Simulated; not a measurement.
Exchange energies: the exact (Fock) value of the Kohn-Sham orbitals and density-functional approximations, as 100 (|E| - |E exact|)/|E exact|, negative where the magnitude is too small. Species: Fe3+ [Ar] 3d5; Mc [Rn] 5f14 6d10 7s2 7p3. Method: non-relativistic Kohn-Sham, exchange-only LDA, spin-polarised, spherical densities, point nucleus; computed with a radial shooting solver on a logarithmic mesh with Libxc functionals. Every spin shell is full or empty, so the densities are truly spherical. Functionals are evaluated on that one density, not self-consistently.

| functional | Fe3+ | Mc |
|---|---|---|
| exact (hartree) | -53.5388 | -620.246 |
| LDA | -6.50 | -3.25 |
| B88 | +0.08 | +0.01 |
| PBE | -0.43 | -0.36 |
| revPBE | -0.15 | -0.30 |
| RPBE | -0.05 | -0.27 |
| PW86 | +0.27 | -0.53 |
| OPTX | +0.56 | +2.27 |
| SOGGA | -2.92 | -1.59 |
| B86b | +0.11 | -0.06 |
| G96 | +0.29 | +0.45 |
| APBE | +0.53 | +0.14 |
| SCAN | +0.29 | -0.08 |
| MS2 | -0.19 | -0.71 |
| TASK | -2.66 | -1.61 |

Of two timed runs behind this, the shorter took 0.12 s of wall time and the longer 0.29 s, on one thread (processor not recorded).
